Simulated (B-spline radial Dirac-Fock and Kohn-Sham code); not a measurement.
# How the binding energies of Md³⁺ add up

System: mendelevium as Md³⁺ in the configuration [Rn] 5f11 6d1 (an excited configuration); nuclear rms radius 5.8921 fm (A = 258).

Calculated with a radial finite-basis atomic code, using multi-electron Dirac-Fock with separately optimised hole states, Breit and Lamb-shift corrections added in first order. Electron correlation is not included. Energies are counted from the vacuum level. Subshells whose hole state is unreliable or did not converge are left out.

All terms are in eV, carry their sign (relaxation lowers the binding energy) and add up to the binding energy; ⟨r⟩ is the mean radius of the orbital in the initial state.

```
subshell  −ε (Koopmans)  relaxation    Breit  self-energy  vacuum polarisation  binding energy  ⟨r⟩ (bohr)
      1s       146709.2     -115.34  -668.94      -505.12               146.17        145566.0       0.012
      2s        28662.2      -69.35   -87.47       -88.48                25.16               ?       0.049
   2p1/2        27712.1      -75.99  -145.16       -12.40                 4.20         27482.8       0.039
   2p3/2        21548.1      -67.69   -71.03        -8.27                -0.70         21400.4       0.050
      3s         7565.4      -40.37   -18.05       -20.80                 5.99          7492.2       0.127
   3p1/2         7129.5      -42.27   -30.25        -3.50                 1.12          7054.6       0.119
   3p3/2         5662.2      -37.67   -13.83        -2.30                -0.22          5608.2       0.139
   3d3/2         4990.9      -41.80   -12.89         1.18                -0.25          4937.1       0.120
   3d5/2         4713.1      -40.37    -8.57         0.50                -0.23          4664.5       0.126
      4s         2104.2      -20.13    -4.41        -5.74                 1.67          2075.6       0.274
   4p1/2         1900.3      -20.43    -7.49        -0.87                 0.30          1871.8       0.271
   4p3/2         1495.7      -18.00    -2.91        -0.56                -0.08          1474.2       0.309
   4d3/2         1175.9      -18.50    -2.34         0.36                -0.08          1155.3       0.303
   4d5/2         1104.1      -17.82    -1.26         0.18                -0.07          1085.1       0.314
      5s          531.3       -8.80    -1.07        -1.54                 0.45           520.4       0.560
   5p1/2          444.6       -8.48    -1.77        -0.20                 0.07           434.2       0.577
   5p3/2          339.7       -7.03    -0.56        -0.11                -0.02           332.0       0.655
   5d3/2          210.4       -6.19    -0.34         0.10                -0.02           204.0       0.715
   5d5/2          194.4       -5.78    -0.10         0.06                -0.02           188.6       0.742
      5f          49.53       -3.55     0.13         0.05                -0.01           46.15       1.008
      6s          108.2       -1.84    -0.21        -0.33                 0.10           106.0       1.224
   6p1/2          78.96       -1.58    -0.30        -0.03                 0.01           77.05       1.333
   6p3/2          59.78       -0.99    -0.07        -0.01                -0.01           58.71       1.567
      6d          29.57       -0.25     0.00         0.01                 0.00           29.32       2.268
```

Task: Which binding energy belongs in the row of 2s?

Result: 28442.1 eV, the sum of the terms in that row (to rounding).

For the deepest level, K (1s), the Breit terms make up -0.460 % of the binding energy, QED -0.247 % and orbital relaxation -0.079 %.

Spin-orbit splittings: 2p 6082.3 eV, 3p 1446.4 eV, 3d 272.7 eV, 4p 397.7 eV, 4d 70.22 eV, 5p 102.2 eV, 5d 15.39 eV.
